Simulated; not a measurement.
Reaction (cleavage of the B–B bond): `BB1OCC1O` + H–F → `OC1COB1F` + BH₃

Computed with an electronic-structure code on PBE0-D4/def2-TZVP structures; ΔE is electronic, products minus reactants. CCSD(T)/CBS is the MP2 limit (def2-TZVPP, def2-QZVPP) plus CCSD(T) − MP2 in def2-TZVPP, frozen cores. This one scheme is used for every species. DFT in def2-TZVPP. Each species was taken in one conformer, which may not be the lowest.

| level | ΔE (kJ/mol) |
| --- | --- |
| ωB97X-V | -161.8 |
| ωB97M-V | -165.6 |
| PBE0 | -154.9 |
| SCS-MP2/def2-TZVPP | -166.9 |

What does CCSD(T)/CBS give? (Estimate.)

The calculation gave: -155.2 kJ/mol. The listed levels differ from it by -6.6, -10.4, 0.3, -11.7 kJ/mol.

Largest T1 diagnostic among the species: 0.014.

From PBE to PBE0 (25 % exact exchange), in def2-TZVPP and without D4, ΔE moves by −5.2 kJ/mol. The D4 term adds +4.4 kJ/mol with B3LYP and +2.5 kJ/mol with PBE0; it sums over pairs of atoms, weighted by their polarisabilities, and B3LYP, whose exchange is more repulsive, gets the larger term.

B3LYP here is the variant with VWN-RPA as its local correlation; programs differ in this.

CCSD(T)/CBS has its own doubt, a few kJ/mol and more with outer-core shells, so smaller differences from it don't rank the levels.

Wall-clock times of runs on species here (2 to 12 atoms): B97M-V/def2-TZVPP single point (2 runs), 0.45 to 1.1 s each on 2 threads; CCSD(T)/def2-TZVPP single point (4 runs), 0.25 s to 3.8 min each on 2 to 4 threads. They ran on Arm Neoverse V1 or Intel Xeon 6975P-C (where recorded). Some hosts were shared, so the times are rough. The program was a development build.
